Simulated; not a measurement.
C$_{3}$H$_{4}$F$_{2}$GeO (`C#[C][Ge]([F])([F])[O]C`). The species carries charge 0 and has multiplicity 1.

Cartesian coordinates in Å:
```
C -1.273 -3.069 0.022
C -0.921 -1.942 -0.203
Ge -0.380 -0.194 -0.561
F 0.502 -0.109 -2.032
F -1.732 0.828 -0.836
O 0.580 0.445 0.734
C 1.095 1.769 0.664
H -1.586 -4.069 0.221
H 1.767 1.892 -0.190
H 1.657 1.941 1.582
H 0.291 2.507 0.599
```

List the harmonic frequencies (cm⁻¹, unscaled) at PBE0-D4/def2-TZVP. (An estimate is asked.)

Computed: 57, 90, 91, 116, 163, 238, 245, 320, 323, 330, 554, 688, 734, 737, 754, 754, 1109, 1178, 1203, 1477, 1496, 1498, 2190, 3035, 3107, 3138, 3464.

Is this a minimum?

Yes, all 27 modes are real.

Give the ideal-gas thermochemistry at 298.15 K and 1 bar (rigid rotor, harmonic oscillator; point group Cs, symmetry number 1).

Zero-point energy 174.0 kJ/mol; H(298) − E = 201.2 kJ/mol; entropy 404.8 J/(mol·K), of which translation 172.7, rotation 119.0, vibration 113.2; G(298) − E = 80.5 kJ/mol. Modes under 100 cm⁻¹ are hindered rotations or soft bends, so the harmonic entropy is rough.

Wall-clock times of runs on this molecule (11 atoms): PBE0-D4/def2-TZVP relaxation, 16 s; PBE0-D4/def2-TZVP vibrational analysis, 2.4 min. They ran on one NVIDIA H100 GPU, with 3 threads (processor not recorded). Some GPUs were shared, so the times are rough. The program was a development build.
